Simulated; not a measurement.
`CN(C)[Si]Br` + NH₃ → `CN(C)[Si]N` + HBr at 298.15 K and 1 bar (ligand exchange at the Si–Br bond).

Program: an electronic-structure code. Geometries: PBE0-D4/def2-TZVP. ΔE: electronic, gas phase. CBS: MP2 limit from def2 TZ/QZ plus the TZ coupled-cluster correction, frozen cores. This one scheme is used for every species. For Br outer-core shells are correlated without core-valence functions, which leaves a few kJ/mol of doubt a bond. Scalar relativity is left out up to krypton. Each species was taken in one conformer, which may not be the lowest.

```json
{"species": "`CN(C)[Si]Br`", "CCSD(T)/CBS energy (Eh)": "-2996.85389", "H − E (kJ/mol)": "242.2", "S (J/(mol·K))": "353.8"}
{"species": "NH₃", "CCSD(T)/CBS energy (Eh)": "-56.50880", "H − E (kJ/mol)": "100.5", "S (J/(mol·K))": "192.4"}
{"species": "`CN(C)[Si]N`", "CCSD(T)/CBS energy (Eh)": "-479.42289", "H − E (kJ/mol)": "308.0", "S (J/(mol·K))": "346.3"}
{"species": "HBr", "CCSD(T)/CBS energy (Eh)": "-2573.91920", "H − E (kJ/mol)": "24.6", "S (J/(mol·K))": "198.6"}
```

H − E and S are ideal-gas, rigid-rotor, harmonic terms from PBE0-D4/def2-TZVP, for one conformer and one mirror image of each species. 1 Eh = 2625.50 kJ/mol, R = 8.31446 J/(mol·K).

Task: By hand: ΔE, ΔH, ΔS and ΔG.

Result: ΔE = (-479.42289) + (-2573.91920) − (-2996.85389) − (-56.50880) = 0.02060 Eh = 54.1 kJ/mol. Δ(H − E) = 308.0 + 24.6 − 242.2 − 100.5 = -10.1, so ΔH = 44.0 kJ/mol. ΔS = 346.3 + 198.6 − 353.8 − 192.4 = -1.3 J/(mol·K). ΔG = 44.0 − 298.15 × (-1.3)/1000 = 44.4 kJ/mol.

Task: By hand: the equilibrium constant, and the temperature at which ΔG would vanish if ΔH and ΔS stayed fixed.

Result: log₁₀ K = −ΔG/(RT ln 10) = -7.8. ΔH and −TΔS have one sign here, so there is no such temperature. One of them is within its doubt of zero, so this could turn.

The number of gas molecules stays the same, so ΔS is small and ΔH decides. A doubt of 5 kJ/mol in ΔE shifts log₁₀ K by 0.9 here. Other conformers and mirror images would add mixing entropy, several J/(mol·K) or more a flexible species. These are equilibria of isolated gas molecules and say nothing of rates. Largest T1 diagnostic: 0.013 (customary marks: 0.02 for closed shells, 0.045 for open ones).

Wall-clock times of runs on species here (2 to 13 atoms): PBE0-D4/def2-TZVP relaxation (4 runs), 2.4 to 41 s each; PBE0-D4/def2-TZVP vibrational analysis (4 runs), 3.5 s to 3.4 min each. They ran on 2 to 4 threads of various AMD EPYC and Arm Neoverse processors. The hosts were shared, so the times are rough. The program was a development build.
